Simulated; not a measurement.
Reactions of `C[CH2][Al]([OH])[Cl]`.

Gas-phase electronic energies from the program, PBE0-D4/def2-TZVP geometries. CCSD(T)/CBS is the MP2 limit (def2-TZVPP, def2-QZVPP) plus CCSD(T) − MP2 in def2-TZVPP, frozen cores. This one scheme is used for every species, atoms too. DFT in def2-TZVPP. Open shells (•) are unrestricted, without spin–orbit coupling. Spin–orbit coupling would lower the free atoms: a little for Al, C, Cl, O. One conformer a species, not always the lowest.

```
                                                             reaction  CCSD/CBS(def2) (kJ/mol)  ωB97M-V (kJ/mol)  ωB97X-V (kJ/mol)  PBE0-D4 (kJ/mol)  CCSD(T)/CBS(def2) (kJ/mol)
          `C[CH2][Al]([OH])[Cl]` + H₂S → `C[CH2][Al]([OH])[SH]` + HCl                       57                57                57                53                          55
         `C[CH2][Al]([OH])[Cl]` + H₂S → `[OH][Al]([SH])[Cl]` + ethane                     -119              -114              -116              -118                        -118
         `C[CH2][Al]([OH])[Cl]` + H₂O → `[OH][Al]([OH])[Cl]` + ethane                     -139              -136              -139              -131                        -136
       `C[CH2][Al]([OH])[Cl]` + SiH₄ → `C[CH2][Al]([SiH3])[Cl]` + H₂O                      137               143               138               121                         135
          `C[CH2][Al]([OH])[Cl]` + H₂O → `C[CH2][Al]([OH])[OH]` + HCl                       36                34                34                39                          36
                `C[CH2][Al]([OH])[Cl]` → Al• + 2 C• + Cl• + 6 H• + O•                     4124              4180              4171              4160                        4178
          `C[CH2][Al]([OH])[Cl]` + H₂O → `O[CH2][Al]([OH])[Cl]` + CH₄                       65                56                54                58                          65
`C[CH2][Al]([OH])[Cl]` + silanol → `[OH][Al]([Cl])[O][SiH3]` + ethane                     -166              -157              -160              -152                        -162
                  `C[CH2][Al]([OH])[Cl]` → `[OH][AlH][Cl]` + ethylene                      137               144               149               158                         138
          `C[CH2][Al]([OH])[Cl]` + HCl → `C[CH2][Al]([Cl])[Cl]` + H₂O                      -26               -24               -24               -29                         -27
```

Largest T1 diagnostic: 0.018, for Al•.

Wall-clock times of runs on species here (2 to 13 atoms): PBE0-D4/def2-TZVPP single point (18 runs), 0.2 to 3.8 s each on 2 to 4 threads, plus one NVIDIA H100 GPU for one of the runs; wB97M-V/def2-TZVPP single point (18 runs), 0.55 to 13 s each on 2 to 4 threads, plus one NVIDIA H100 GPU for one of the runs; CCSD(T)/def2-QZVPP single point (9 runs), 0.95 s to 4.8 min each on 2 threads, plus one NVIDIA H100 GPU for 2 of the runs; PBE0-D4/def2-TZVP vibrational analysis (16 runs), 0.8 s to 3.2 min each on 2 to 4 threads, plus one NVIDIA H100 GPU for one of the runs. They ran on various AMD EPYC, Arm Neoverse and Intel Xeon processors (where recorded). Some hosts and some GPUs were shared, and the program was a development build.
